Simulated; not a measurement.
Born–Oppenheimer molecular dynamics of CH6ClNSi2 (11 atoms, charge 0, multiplicity 1). It starts from a relaxed structure.

Theory: RKS r2SCAN-D4/STO-3G.

```yaml
ensemble: NVT, Langevin thermostat
time_step: 0.5 fs
steps_asked: 347
set_temperature: 300 K
friction: 0.02 /fs
masses: H 2.014 u
seed: 796031
```

Frames 0.5 fs apart, positions in Å.

Velocities at 55.0 fs (Å/ps):

```
C -4.37 -3.09 -3.23
N 0.78 3.12 1.79
Si -1.23 2.18 -6.50
Si -2.16 0.05 -2.29
Cl -1.25 -5.09 -0.57
H -9.87 -3.44 4.31
H 1.33 -8.30 -9.75
H -0.81 -15.08 9.11
H -1.24 -6.01 7.73
H 4.93 4.73 -7.95
H 5.21 -0.80 -5.49
```

```xyz
11
Properties=species:S:1:pos:R:3 time_fs=55.0 energy_less_start_eV=0.324 T=183
C -1.832 1.408 0.486
N -1.522 0.185 0.331
Si -0.190 -0.346 -0.746
Si 1.636 -1.186 0.342
Cl 0.419 1.173 -2.076
H -2.586 1.765 1.268
H -1.447 2.209 -0.107
H -0.681 -1.490 -1.498
H 2.345 -1.673 -0.772
H 2.414 -0.160 1.021
H 1.152 -2.219 1.211
11
Properties=species:S:1:pos:R:3 time_fs=55.5 energy_less_start_eV=0.335 T=177
C -1.835 1.407 0.484
N -1.521 0.186 0.332
Si -0.190 -0.345 -0.749
Si 1.635 -1.186 0.341
Cl 0.418 1.171 -2.077
H -2.591 1.763 1.270
H -1.446 2.205 -0.114
H -0.681 -1.497 -1.494
H 2.345 -1.677 -0.769
H 2.416 -0.159 1.017
H 1.155 -2.219 1.208
11
Properties=species:S:1:pos:R:3 time_fs=56.0 energy_less_start_eV=0.338 T=180
C -1.837 1.405 0.484
N -1.520 0.187 0.333
Si -0.190 -0.344 -0.753
Si 1.633 -1.186 0.340
Cl 0.417 1.169 -2.078
H -2.595 1.759 1.272
H -1.445 2.204 -0.122
H -0.684 -1.505 -1.491
H 2.347 -1.680 -0.765
H 2.417 -0.158 1.013
H 1.159 -2.220 1.206
11
Properties=species:S:1:pos:R:3 time_fs=56.5 energy_less_start_eV=0.333 T=183
C -1.839 1.404 0.483
N -1.520 0.188 0.334
Si -0.191 -0.344 -0.756
Si 1.632 -1.186 0.340
Cl 0.417 1.166 -2.078
H -2.598 1.754 1.272
H -1.444 2.203 -0.132
H -0.687 -1.512 -1.488
H 2.350 -1.684 -0.762
H 2.417 -0.159 1.009
H 1.163 -2.220 1.203
11
Properties=species:S:1:pos:R:3 time_fs=57.0 energy_less_start_eV=0.322 T=177
C -1.841 1.403 0.484
N -1.519 0.187 0.335
Si -0.191 -0.343 -0.759
Si 1.630 -1.186 0.340
Cl 0.416 1.164 -2.079
H -2.600 1.749 1.272
H -1.443 2.205 -0.142
H -0.691 -1.517 -1.485
H 2.354 -1.688 -0.761
H 2.417 -0.159 1.004
H 1.167 -2.221 1.201
11
Properties=species:S:1:pos:R:3 time_fs=57.5 energy_less_start_eV=0.309 T=180
C -1.844 1.402 0.484
N -1.517 0.187 0.335
Si -0.191 -0.342 -0.761
Si 1.628 -1.185 0.340
Cl 0.415 1.162 -2.080
H -2.601 1.744 1.270
H -1.441 2.207 -0.153
H -0.696 -1.522 -1.481
H 2.360 -1.692 -0.760
H 2.416 -0.160 1.001
H 1.172 -2.222 1.200
11
Properties=species:S:1:pos:R:3 time_fs=58.0 energy_less_start_eV=0.296 T=198
C -1.847 1.401 0.484
N -1.516 0.186 0.336
Si -0.192 -0.342 -0.763
Si 1.626 -1.185 0.340
Cl 0.414 1.161 -2.080
H -2.601 1.740 1.268
H -1.440 2.211 -0.164
H -0.701 -1.526 -1.477
H 2.366 -1.697 -0.759
H 2.414 -0.161 0.998
H 1.176 -2.224 1.200
11
Properties=species:S:1:pos:R:3 time_fs=58.5 energy_less_start_eV=0.284 T=212
C -1.850 1.401 0.484
N -1.514 0.185 0.336
Si -0.192 -0.341 -0.766
Si 1.623 -1.183 0.340
Cl 0.413 1.159 -2.082
H -2.599 1.735 1.265
H -1.439 2.215 -0.176
H -0.707 -1.528 -1.474
H 2.372 -1.702 -0.760
H 2.412 -0.162 0.996
H 1.179 -2.227 1.202
11
Properties=species:S:1:pos:R:3 time_fs=59.0 energy_less_start_eV=0.275 T=218
C -1.853 1.402 0.484
N -1.513 0.183 0.337
Si -0.193 -0.340 -0.768
Si 1.621 -1.182 0.340
Cl 0.412 1.157 -2.083
H -2.596 1.730 1.262
H -1.440 2.219 -0.188
H -0.713 -1.530 -1.472
H 2.379 -1.707 -0.763
H 2.410 -0.162 0.994
H 1.182 -2.231 1.204
11
Properties=species:S:1:pos:R:3 time_fs=59.5 energy_less_start_eV=0.269 T=220
C -1.855 1.403 0.483
N -1.512 0.181 0.337
Si -0.193 -0.340 -0.771
Si 1.618 -1.181 0.340
Cl 0.412 1.155 -2.084
H -2.592 1.725 1.258
H -1.442 2.223 -0.198
H -0.719 -1.530 -1.470
H 2.385 -1.713 -0.766
H 2.407 -0.162 0.992
H 1.184 -2.235 1.206
11
Properties=species:S:1:pos:R:3 time_fs=60.0 energy_less_start_eV=0.266 T=196
C -1.857 1.404 0.481
N -1.510 0.179 0.338
Si -0.193 -0.340 -0.773
Si 1.615 -1.180 0.340
Cl 0.411 1.154 -2.085
H -2.588 1.721 1.253
H -1.444 2.226 -0.208
H -0.725 -1.528 -1.468
H 2.392 -1.719 -0.769
H 2.404 -0.162 0.990
H 1.186 -2.239 1.209
11
Properties=species:S:1:pos:R:3 time_fs=60.5 energy_less_start_eV=0.266 T=210
C -1.858 1.405 0.480
N -1.508 0.177 0.338
Si -0.194 -0.340 -0.775
Si 1.613 -1.178 0.340
Cl 0.410 1.152 -2.087
H -2.585 1.717 1.248
H -1.448 2.228 -0.217
H -0.731 -1.524 -1.466
H 2.398 -1.725 -0.772
H 2.402 -0.164 0.990
H 1.187 -2.244 1.212
```

Of the whole run (174 fs, mean temperature of the second half 273 K): A run of 0.17 ps of so small a system gives no equilibrium averages. Limits of this set-up: minimal basis.

Run time: 14 min on 1 thread of Intel(R) Xeon(R) Processor @ 2.70GHz, on a shared host, peak memory 0.11 GiB.
